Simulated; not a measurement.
Values are calculated unless marked as measured or tabulated.
All-electron atom: Cm1.25+ in [Rn] 5f(up 3.5, down 3.5) 6d(up 0.5, down 0.5) 7s(up 0.75, down 0) (fractional occupations, a model configuration). Level of theory: scalar-relativistic Kohn-Sham, PBE, spin-polarised, spherical densities, finite nucleus; Fermi nuclear charge, rms radius 5.8153 fm (a radial shooting solver on a logarithmic mesh with Libxc functionals).

Local quantities along the radius. ELF = 1/(1 + alpha^2) is the electron localisation function; alpha = (tau - tau_W)/tau_unif compares the Pauli kinetic energy density with that of the uniform gas (summed over spins). tau is taken from the large components.

```
   r/bohr * ELF (the largest magnitude, 0.999, reaches the edge; | marks zero)
 0.001581 |                                                      *
 0.002178 |                                                      *
 0.002975 |                                                      *
 0.004097 |                                                      *
 0.005597 |                                                     *
 0.007708 |                                                   *
  0.01053 |                                         *
   0.0145 |                       *
  0.01997 |                  *
  0.02728 |                               *
  0.03757 |                                        *
  0.05133 |                                *
  0.07069 |                  *
  0.09657 |                               *
    0.133 |                                    *
   0.1817 |                 *
   0.2502 |                                *
   0.3418 |                                    *
   0.4707 |                *
   0.6431 |                                *
   0.8856 |                           *
     1.21 |                      *
    1.666 |                             *
    2.276 |                 *
    3.135 |      *
    4.283 |       *
    5.898 |  *
    8.057 *
```

On this mesh the ELF has minima near r = 0.017, 0.071, 0.18, 0.47, 1.0 bohr, which separate the shells, and maxima near 0.038 (0.75), 0.11 (0.70), 0.29 (0.71), 0.75 (0.63), 1.7 (0.54), 4.3 (0.15).

Self-consistent cycle (total energy in hartree, residual of the potential): 1: -31189.31649, 2e+01; 2: -31198.91763, 8e+00; 3: -31199.37874, 1e+00; 4: -31198.84765, 2e-01; 5: -31198.86553, 3e-01; 6: -31198.87970, 4e-02; 7: -31198.88142, 8e-03; 8: -31198.88144, 3e-04; 9: -31198.88146, 2e-04; 10: -31198.88146, 8e-05; 11: -31198.88146, 2e-05; 12: -31198.88146, 7e-07; 13: -31198.88146, 4e-08; 14: -31198.88146, 2e-08.

The calculation behind this took 0.48 s of wall time on one thread of Arm Neoverse N1. The host was shared with other jobs, which can slow a run.
